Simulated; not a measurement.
**Worked example: CH8O3Si2 + C3H3F5O → CH8O4Si2 + C3H3F5**

Gas-phase species: CH8O3Si2 `CO[SiH](O)O[SiH3]`, singlet; C3H3F5O `OC(F)(C(F)F)C(F)F`, singlet; CH8O4Si2 `CO[Si](O)(O)O[SiH3]`, singlet; C3H3F5 `FC(F)C(F)C(F)F`, singlet. The partners trade H for OH: Si–H and C–OH bonds give way to Si–OH and C–H.

Shapes, held fixed at every level: PBE0-D4/def2-TZVP. Flexible molecules stand in one conformer, not always the lowest. Programs: an electronic-structure code. Electronic energies: no zero-point or thermal term.

At MP2/def2-TZVPP; 1 Eh = 2625.50 kJ/mol:

```
 species  energy (Eh)
CH8O3Si2  -846.451483
 C3H3F5O  -689.664064
CH8O4Si2  -921.649678
  C3H3F5  -614.528947
```

Question: Work out ΔE of the reaction at this level.

Answer: 
1. Products less reactants: (-921.649678) + (-614.528947) − [(-846.451483) + (-689.664064)] = -0.063078 Eh = -165.6 kJ/mol.

Other levels give -170.9 (HF/def2-TZVPP) to -147.6 kJ/mol (PBE-D4/def2-TZVPP). No measured value is set beside it here. MP2/def2-TZVPP lies outside the range of the other correlated levels here, so it shouldn't be taken on trust. The median of the other correlated levels is -157.8 kJ/mol.

Run times: 26 timed runs behind this (inputs of 11 to 15 atoms) took 1.4 s to 1.7 min of wall time each (median 8 s), on 2 to 5 threads of AMD EPYC 7R13 or AMD EPYC 9R45, plus one NVIDIA H100 GPU for 19 of the runs. The hosts and some GPUs were shared, so the times are rough. The program was a development build.
